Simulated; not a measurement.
`COCCOC` + `[F][Al]([Cl])[SeH]` → `C[Se][Al]([F])[Cl]` + `COCCO`  (substitution at a C–O bond)

Gas-phase electronic energies from the program, PBE0-D4/def2-TZVP geometries. CBS: MP2 limit from def2 TZ/QZ plus the TZ coupled-cluster correction, frozen cores. Functionals use def2-TZVPP. B3LYP here is the variant with VWN-RPA as its local correlation; programs differ in this. For Se outer-core shells are correlated without core-valence functions, which leaves a few kJ/mol of doubt a bond. Scalar relativity is left out up to krypton. Each species was taken in one conformer, which may not be the lowest.

```csv
level,ΔE (kcal/mol),difference from CCSD(T)/CBS
PBE-D4,-9.8,0.6
r2SCAN-D4,-9.5,0.9
PBE0-D4,-9.9,0.5
B3LYP-D4,-9.0,1.4
ωB97X-V,-8.7,1.7
ωB97M-V,-9.4,1.0
B2PLYP,-9.5,0.9
PBE,-9.7,0.7
r2SCAN,-9.5,0.9
PBE0,-9.7,0.7
B3LYP,-8.7,1.7
HF/def2-TZVPP,-7.7,2.7
MP2/def2-TZVPP,-11.3,-0.9
SCS-MP2/def2-TZVPP,-10.3,0.1
CCSD/def2-TZVPP,-9.4,1.0
CCSD(T)/def2-TZVPP,-9.7,0.7
HF/def2-QZVPP,-7.6,2.8
MP2/def2-QZVPP,-11.7,-1.3
SCS-MP2/def2-QZVPP,-10.7,-0.3
HF/CBS(def2),-7.6,2.8
MP2/CBS(def2),-12.0,-1.6
CCSD/CBS(def2),-10.1,0.3
CCSD(T)/CBS,-10.4,0
```

Largest T1 diagnostic among the species: 0.010.

In def2-TZVPP, CCSD(T) changes the Hartree–Fock value by −2.1 kcal/mol (the triples alone add −0.3 kcal/mol) and MP2 changes it by −3.6 kcal/mol.

CCSD(T)/CBS has its own doubt, a few kJ/mol and more with outer-core shells, so smaller differences from it don't rank the levels.

Wall times of runs on species here (5 to 16 atoms): PBE-D4/def2-TZVPP single point (4 runs), 2.5 to 5.5 s each on 2 to 4 threads, plus one NVIDIA H100 GPU for one of the runs; PBE0-D4/def2-TZVP vibrational analysis (3 runs), 1.7 to 2.3 min each on 2 to 4 threads, plus one NVIDIA H100 GPU for one of the runs. The processor was AMD EPYC 7R13 (where recorded). Some hosts and some GPUs were shared, so the times are rough. The program was a development build.
